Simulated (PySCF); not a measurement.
Al2(mu-Br)2(Me)4 (C₄H₁₂Al₂Br₂), SMILES [CH3][Al]([CH3])[Br].[CH3][Al]([CH3])[Br] (of the two monomers; the molecule is their bridged dimer), neutral, multiplicity 1. Atoms are numbered in the order given.

```xyz
20

Al     0.0000     1.7267    -0.0070
Al     0.0000    -1.7267    -0.0070
Br    -1.8169     0.0000     0.0113
C      0.0000     2.5994     1.7456
H      0.8948     3.2464     1.8668
H      0.0000     1.8645     2.5760
H     -0.8948     3.2464     1.8668
C      0.0000     2.5617    -1.7779
H      0.8948     3.2059    -1.9132
H     -0.8948     3.2059    -1.9132
H      0.0000     1.8092    -2.5924
Br     1.8169     0.0000     0.0113
C      0.0000    -2.5994     1.7456
H      0.8948    -3.2464     1.8668
H     -0.8948    -3.2464     1.8668
H      0.0000    -1.8645     2.5760
C      0.0000    -2.5617    -1.7779
H      0.8948    -3.2059    -1.9132
H      0.0000    -1.8092    -2.5924
H     -0.8948    -3.2059    -1.9132
```

Coordinates come from a PBE-D3(BJ)/def2-SVP optimisation. The isomer is the one that the SMILES or the coordinates give; other isomers of the formula were not compared.

These are PBE/def2-SVP (PySCF) values and carry that method's errors.

Symmetry labels are those of the subgroup C2v that the program uses (full group C2v).

Computed valence orbital energies around the gap with their symmetry:
| orbital | symmetry | energy (eV) |
|---|---|---|
| HOMO−7 | A2 | -8.51 |
| HOMO−6 | B1 | -7.94 |
| HOMO−5 | A1 | -7.91 |
| HOMO−4 | A1 | -7.73 |
| HOMO−3 | B1 | -7.41 |
| HOMO−2 | B2 | -7.14 |
| HOMO−1 | B2 | -6.63 |
| HOMO | A1 | -6.30 |
| LUMO | B1 | -0.55 |
| LUMO+1 | B2 | -0.22 |
| LUMO+2 | A1 | -0.19 |
| LUMO+3 | A1 | 0.45 |
